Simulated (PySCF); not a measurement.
Isomers of C2H7F3OSi2 and their computed core-level spectra.

The calculation used PySCF, delta-SCF UKS SCAN, pcX-2 on the ionised atom, pcseg-1 elsewhere, spin-free X2C. Geometries: PBE0-D3(BJ)/def2-SVP; isolated species, one conformer each.

Line lists (1s up to Mg, 2p3/2 beyond; areas count atoms within a level, one atom standing for each set equivalent by bonding):
1. C 1s: 292.63 (area 1), 297.22 (area 1) eV; O 1s: 538.40 eV; F 1s: 693.65 eV; Si 2p3/2: 106.92 (area 1), 107.50 (area 1) eV
2. C 1s: 291.24 (area 1), 298.29 (area 1) eV; O 1s: 538.18 eV; F 1s: 693.89 eV; Si 2p3/2: 107.75 (area 1), 107.83 (area 1) eV
3. C 1s: 290.75 (area 1), 297.26 (area 1) eV; O 1s: 538.17 eV; F 1s: 693.65 eV; Si 2p3/2: 107.75 (area 1), 107.77 (area 1) eV
4. C 1s: 290.71 (area 1), 298.15 (area 1) eV; O 1s: 538.92 eV; F 1s: 693.78 eV; Si 2p3/2: 106.97 (area 1), 107.72 (area 1) eV

Structures:
A. `O[SiH2][C@@H]([SiH3])C(F)(F)F`
B. `FC(F)(F)C[SiH2]O[SiH3]`
C. `[Si@@H](OC)(C(F)(F)F)[SiH3]`
D. `C[Si@@H](O[SiH3])C(F)(F)F`

Question: Match each list to its structure.

Answer: 
- 1 = C: another candidate has the same counts of sites, so positions decide. C 1s: 292.63 methoxy carbon, 297.22 CF3 carbon; O 1s: 538.40 silyl ether oxygen; F 1s: 693.65 fluorine of a CF3 group (×3); Si 2p3/2: 106.92 SiH3 silicon, 107.50 oxygen-bound silicon.
- 2 = B: another candidate has the same counts of sites, so positions decide. C 1s: 291.24 sp3 carbon bound to silicon, 298.29 CF3 carbon; O 1s: 538.18 siloxane oxygen; F 1s: 693.89 fluorine of a CF3 group (×3); Si 2p3/2: 107.75 oxygen-bound silicon, 107.83 oxygen-bound silicon.
- 3 = D: another candidate has the same counts of sites, so positions decide. C 1s: 290.75 Si-methyl carbon, 297.26 CF3 carbon; O 1s: 538.17 siloxane oxygen; F 1s: 693.65 fluorine of a CF3 group (×3); Si 2p3/2: 107.75 oxygen-bound silicon, 107.77 oxygen-bound silicon.
- 4 = A: another candidate has the same counts of sites, so positions decide. C 1s: 290.71 sp3 carbon bound to silicon, 298.15 CF3 carbon; O 1s: 538.92 silanol oxygen; F 1s: 693.78 fluorine of a CF3 group (×3); Si 2p3/2: 106.97 SiH3 silicon, 107.72 oxygen-bound silicon.

Spin–orbit and ligand-field terms were added within each 2p shell after the spin-free SCF.

Cost: 4 timed runs behind this (inputs of 15 atoms) took 58 to 86 s of wall time each, on one thread of Arm Neoverse V2. The hosts were shared, so the times are rough.
